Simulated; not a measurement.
Polarisabilities and homonuclear dispersion coefficients (atomic units). Level of theory: scalar-relativistic Kohn-Sham, LB94 model potential, spin-polarised, spherical densities, finite nucleus; open shells are filled with parallel spins first (spin-orbit coupling, left out, can overturn this in heavy ions); Fermi nuclear charge, rms radius of each element as measured or else 0.836 A^(1/3) + 0.57 fm (a radial shooting solver on a logarithmic mesh with Libxc functionals). Response by self-consistent Sternheimer equations with the Hartree and adiabatic LDA kernel, the relativistic mass of each level held fixed and spin-orbit coupling left out. For heavy and open-shell atoms this level of theory can miss by tens of per cent. "Uncoupled" leaves out the induced potential. Quadrupole and octupole values are given only where no p, d or f shell is open.

| species | configuration | alpha1 (bohr^3) | alpha1, uncoupled | alpha2 (bohr^5) | alpha3 (bohr^7) | C6 | C8 | recommended alpha1 |
|---|---|---|---|---|---|---|---|---|
| Pd | [Kr] 4d10 | 20.94 | 35.01 | 275.9 | 2060 | 149.0 | 5046 | 26.14 +/- 0.1 |
| Rh+ | [Kr] 4d8 | 12.12 | 19.01 | - | - | 75.48 | - | - |
| B3+ | [He] | 0.02018 | 0.02107 | 0.003628 | 0.001633 | 0.002699 | 0.002731 | - |
| Au | [Xe] 4f14 5d10 6s1 | 27.84 | 52.50 | 239.7 | 2556 | 247.2 | 8311 | 36 +/- 3 |
| Au3+ | [Xe] 4f14 5d8 | 5.906 | 9.365 | - | - | 34.44 | - | - |
| Ne+ | [He] 2s2 2p5 | 1.324 | 1.569 | - | - | 2.290 | - | - |
| P+ | [Ne] 3s2 3p2 | 14.34 | 22.96 | - | - | 73.51 | - | - |
| Fm | [Rn] 5f12 7s2 | 79.57 | 139.5 | - | - | 982.0 | - | 113 +/- 20 |

Recommended values: Schwerdtfeger and Nagle, table of static dipole polarisabilities (2023 update), measured or computed.

Cost: 8 timed runs behind this needed 0.09 to 2.2 s of wall time each (median 1 s), on one thread (processor not recorded).
